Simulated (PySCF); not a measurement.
## What settings do to a single point of [CeN(CH3)2]−

The sound run of [CeN(CH3)2]− (singlet) uses PySCF 2.14.0, RKS PBE0, Ce lcecp-2-SVP with ECP46, N def2-SVP, C def2-SVP, H def2-SVP; non-relativistic Hamiltonian with scalar-relativistic core potentials where named; density fitting; no spin-orbit coupling, grid (50, 194), threshold 1e-8 Eh and 55 cycles, at the relaxed geometry:

```xyz
10

Ce    0.2012   -0.0015   -0.5772
N     1.7367   -0.0019    0.4426
C    -1.0652    2.1098    0.0538
H    -1.8427    2.4681   -0.6537
H    -1.6034    1.8675    0.9962
H    -0.4259    2.9795    0.2993
C    -1.1093   -2.0929    0.0617
H    -0.9535   -2.9129   -0.6750
H    -0.8097   -2.5129    1.0404
H    -2.2079   -1.9364    0.1019
```

There Ce1 has a Mulliken charge of 0.49 e and the dipole about the centre of mass is 6.29 D. Each run below changes one thing and starts from free metal ions and neutral atoms unless it says otherwise; with 55 cycles, smearing, a level shift and second-order steps follow where DIIS fails, and their cycles count. Energy shifts count from the sound run. On f atoms grids over 110 angular points are at least (60, 302).

| change | outcome | cycles | energy shift (eV) | largest force component (eV/Å) | charge on Ce1 (e) | dipole about the centre of mass (D) |
| --- | --- | --- | --- | --- | --- | --- |
| start from a density of up to 30 smeared cycles (not counted) | converged | 8 | 0.0000 | 0.02 | 0.49 | 6.29 |
| all coordinates × 1.12 | converged | 15 | 2.68 | 5.08 | 0.54 | 7.06 |

Question: One further run converged with energy shift (eV) 13.70, largest force component (eV/Å) 8.88, charge on Ce1 (e) -1.07, dipole about the centre of mass (D) 4.34. Which change was it?
A. threshold 0.001
B. spin (2S) set to 8, limit 89 cycles
C. grid (10, 14)

Answer: B.

Question: And the other changes listed?

Answer: 
| change | outcome | cycles | energy shift (eV) | largest force component (eV/Å) | charge on Ce1 (e) | dipole about the centre of mass (D) |
| --- | --- | --- | --- | --- | --- | --- |
| threshold 0.001 | converged | 8 | 0.0001 | 0.03 | 0.49 | 6.32 |
| grid (10, 14) | converged | 13 | 0.61 | 9.91 | 0.67 | 6.37 |

Unsound on purpose, so not properties of the compound: spin (2S) set to 8, limit 89 cycles; grid (10, 14).

Forces carry noise of the integration grid, about 0.01 to 0.03 eV/Å.

A frequency check found unstable modes (1, the lowest at -44 cm⁻¹), so the relaxed geometry is probably a saddle point.

Timing: 7 timed runs behind this (inputs of 10 atoms) took 2.3 to 83 s of wall time each (median 3.9 s), on 2 threads of Arm Neoverse V2. The hosts were shared with other jobs.
